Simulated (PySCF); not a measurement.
## Ti2H6O7

The system: Ti2H6O7, a molecule; neutral, singlet. The structure, one conformer, was relaxed in the gas phase by PBE0-D3(BJ)/def2-SVP. No frequency run checks that it is a minimum.

SMILES: [OH][Ti]([OH])([OH])[O][Ti]([OH])([OH])[OH]

```xyz
15

O     0.099    0.285    1.861
Ti    1.343   -0.224    0.660
O     2.239    1.207    0.062
O     2.426   -1.438    1.360
O     0.347   -0.892   -0.692
Ti   -1.264   -0.146   -0.951
O    -0.961    1.576   -0.451
O    -1.794   -0.312   -2.642
O    -2.434   -0.824    0.205
H    -0.394    1.080    1.598
H     3.187    1.370    0.082
H     2.392   -2.329    1.715
H    -0.367    2.199   -0.884
H    -2.603   -0.635   -3.049
H    -2.227   -0.941    1.141
```
(Å; atoms numbered from 1)

Shieldings: GIAO PBE0/pcSseg-1. Shifts are against computed references at the same level: H TMS (σ 31.27 ppm). Core levels by delta-SCF with SCAN, pcX-2 on the ionised atom and pcseg-1 elsewhere, spin-free X2C; from the vacuum level, for chosen atoms.

(1) Give the NMR and core-level values of the distinct atoms.

(2) Which of O1, O3, O4, O5, O7 holds its core electrons tightest, and by how much against the loosest?

(3) By CAM-B3LYP/def2-SVPD (TDDFT singlets, Tamm-Dancoff triplets, ionisation by delta-SCF), where does absorption start, and what does vertical ionisation take?

## Answers

(1) 
```csv
atoms,bonded to,σ (ppm),δ (ppm),core level (eV)
O1,1 Ti + 1 H,-55.8,-,1s 537.44
Ti2,4 O,-201.7,-,-
O3,1 Ti + 1 H,12.5,-,1s 537.74
O4,1 Ti + 1 H,15.3,-,1s 537.86
O5,2 Ti,-384.1,-,1s 536.55
Ti6,4 O,-207.3,-,-
O7,1 Ti + 1 H,34.5,-,1s 537.67
O8,1 Ti + 1 H,4.0,-,-
O9,1 Ti + 1 H,-46.1,-,-
H10,1 O,21.68,9.59,-
H11,1 O,24.33,6.94,-
H12,1 O,25.09,6.17,-
H13,1 O,24.53,6.74,-
H14,1 O,24.49,6.78,-
H15,1 O,22.61,8.66,-
```

Values are those of this one static structure; atoms that internal rotation interchanges would show their mean in an NMR spectrum.

(2) O4 (bonded to 1 Ti + 1 H), by 1.31 eV over O5 (bonded to 2 Ti).

(3) The lowest singlet lies at 5.71 eV (f 0.015), the strongest of the first 6 at 5.85 eV (f 0.025), the lowest triplet at 5.38 eV; vertical ionisation takes 10.86 eV.

Cost: 3 timed runs behind this (inputs of 15 atoms) took 41 s to 8.1 min of wall time each, on one thread of AMD EPYC 9R45. For example: PBE0/pcSseg-1 NMR shielding, 41 s; TDDFT CAM-B3LYP/def2-SVPD, 8.1 min. The times give a sense of scale, and aren't a controlled comparison. The hosts were shared with other jobs.
